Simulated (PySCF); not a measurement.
Computed with PySCF with TPSSh-D3(BJ)/def2-TZVP // PBE-D3(BJ)/def2-SVP. All species are isolated molecules in the gas phase. 

Reference species: [Mo(Cl)3(CH3)3] (neutral, multiplicity 1).

- HOMO–LUMO gap = 2.51 eV
- LUMO = -4.77 eV
- HOMO = -7.27 eV

Changed species: [Mo(Cl)6] (0 of 6 Cl replaced by CH3; the reference has 3 of 6 Cl replaced by CH3).

**Question.** What does the change do to the HOMO–LUMO gap, LUMO and HOMO?

**Answer.** the HOMO–LUMO gap drops by 0.24 eV, to 2.27 eV; the LUMO decreases by 1.45 eV, to -6.22 eV; the HOMO drops by 1.22 eV, to -8.49 eV.
